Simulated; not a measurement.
Reactions of C$_{3}$H$_{7}$NO (`CC1(N)CO1`).

Program: an electronic-structure code. Geometries: PBE0-D4/def2-TZVP. ΔE: electronic, gas phase. CBS: MP2 limit from def2 TZ/QZ plus the TZ coupled-cluster correction, frozen cores. This one scheme is used for every species. DFT in def2-TZVPP. Triplets are unrestricted, without spin–orbit coupling. Elements past krypton have def2 core potentials. For Ge, I outer-core shells are correlated without core-valence functions, which leaves a few kJ/mol of doubt a bond. Scalar relativity is left out up to krypton. Each species was taken in one conformer, which may not be the lowest.

```tsv
reaction	B2PLYP (eV)	r2SCAN-D4 (eV)	MP2/CBS(def2) (eV)	PBE0-D4 (eV)	CCSD(T)/CBS(def2) (eV)
`CC1(N)CO1` + H₂ → `NC1CO1` + CH₄	-0.57	-0.50	-0.44	-0.52	-0.48
`CC1(N)CO1` → `C=C(O)NC`	-0.40	-0.36	-0.30	-0.33	-0.33
`CC1(N)CO1` → `C=C(N)OC`	-0.23	-0.18	-0.08	-0.12	-0.15
`CC1(N)CO1` → `CN(C)C=O`	-1.10	-1.02	-0.90	-0.96	-0.93
`CC1(N)CO1` → `[CH2]` (triplet) + `NC1CO1`	4.61	4.50	4.88	4.69	4.74
`CC1(N)CO1` + `C[BH][GeH3]` → `C[BH][GeH2][CH3]` + `NC1CO1`	-0.07	-0.03	-0.07	-0.04	-0.05
`CC1(N)CO1` + HI → `CC1(I)CO1` + NH₃	0.05	0.04	-0.12	0.07	-0.02
`CC1(N)CO1` + H₂ → `CC1CO1` + NH₃	-0.61	-0.52	-0.54	-0.56	-0.57
`CC1(N)CO1` → `COCC=N`	0.21	0.38	0.42	0.41	0.27
`CC1(N)CO1` + H–F → `NC1(F)CO1` + CH₄	0.10	0.04	0.37	0.12	0.26
```

Largest T1 diagnostic: 0.014, for `CN(C)C=O`.

Wall times of runs on species here (2 to 13 atoms): PBE0-D4/def2-TZVPP single point (17 runs), 0.05 to 4.4 s each on 2 to 4 threads; CCSD(T)/def2-TZVPP single point (17 runs), 0.1 s to 4.6 min each on 2 to 4 threads, plus one NVIDIA H100 GPU for one of the runs. They ran on various AMD EPYC and Arm Neoverse processors (where recorded). Some hosts and some GPUs were shared, and the program was a development build.
